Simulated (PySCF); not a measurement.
HF$_{2}$O (SMILES F[OH+]F), charge +1, singlet, geometry from GFN2-xTB. Base run: DF-B3LYP/def2-TZVP (PySCF).

Input for PySCF:
```python
from pyscf import gto, scf, dft

mol = gto.M(
    atom='''
F    -0.02102198    1.09099780   -0.29497178
O     0.15918872    0.00284033    0.49466221
F    -0.05000597   -1.09574117   -0.27308818
H    -0.63425824    0.01996772    1.15524200
''',
    basis='def2-tzvp',
    charge=1,
    verbose=5,
)

mf = dft.RKS(mol)
mf.xc = 'b3lyp'
mf = mf.density_fit(auxbasis='def2-universal-jkfit')
mf.kernel()
mf.analyze()
```

Each row names what was changed in the base input (with any setting that the change needs).

```json
[
 {"change": "base", "ΔE vs base (µEh)": "0.0", "grid points": "52416", "electrons on the grid": "25.99998"},
 {"change": "grids.prune = dft.gen_grid.treutler_prune", "ΔE vs base (µEh)": "0.0", "grid points": "45504", "electrons on the grid": "25.99998"},
 {"change": "grids.atom_grid = (150, 974)", "ΔE vs base (µEh)": "-13.6", "grid points": "320520", "electrons on the grid": "26.00000"},
 {"change": "grids.atom_grid = (30, 110)", "ΔE vs base (µEh)": "1.0", "grid points": "9840", "electrons on the grid": "26.00005"},
 {"change": "grids.level = 0", "ΔE vs base (µEh)": "2285", "grid points": "3880", "electrons on the grid": "26.00320"},
 {"change": "grids.level = 5", "ΔE vs base (µEh)": "-13.6", "grid points": "154280", "electrons on the grid": "26.00000"},
 {"change": "small_rho_cutoff = 0", "ΔE vs base (µEh)": "0.0", "grid points": "52416", "electrons on the grid": "25.99998"},
 {"change": "grids.prune = dft.gen_grid.sg1_prune", "ΔE vs base (µEh)": "-48.2", "grid points": "23440", "electrons on the grid": "26.00007"},
 {"change": "grids.atom_grid = (99, 590)", "ΔE vs base (µEh)": "-13.5", "grid points": "128232", "electrons on the grid": "26.00000"},
 {"change": "grids.prune = off", "ΔE vs base (µEh)": "0.0", "grid points": "83056", "electrons on the grid": "25.99998"},
 {"change": "grids.level = 4", "ΔE vs base (µEh)": "-13.5", "grid points": "101640", "electrons on the grid": "26.00000"}
]
```
